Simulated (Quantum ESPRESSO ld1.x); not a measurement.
Os, configuration [Xe] 4f14 5d5 6s2 6p1 (not the ground configuration). All-electron calculation, scalar-relativistic Kohn-Sham, LDA (Slater exchange, VWN5 correlation), spin-polarised, spherical densities, point nucleus; open shells are filled with parallel spins first. Program: ld1.x of Quantum ESPRESSO 7.5.

X-ray form factor f0, the Fourier transform of the density (f0(0) = 76):

sin(theta)/lambda (1/angstrom)  f0 (electrons)
0.05                                    74.695
0.1                                     71.567
0.15                                    67.817
0.2                                     64.043
0.25                                    60.413
0.3                                     56.958
0.4                                     50.613
0.5                                     45.069
0.6                                     40.296
0.8                                     32.587
1                                       26.700
1.25                                    21.416
1.5                                     17.996
2                                       14.169

Run time: the calculation behind this took 1.7 s of wall time on one thread (processor not recorded).
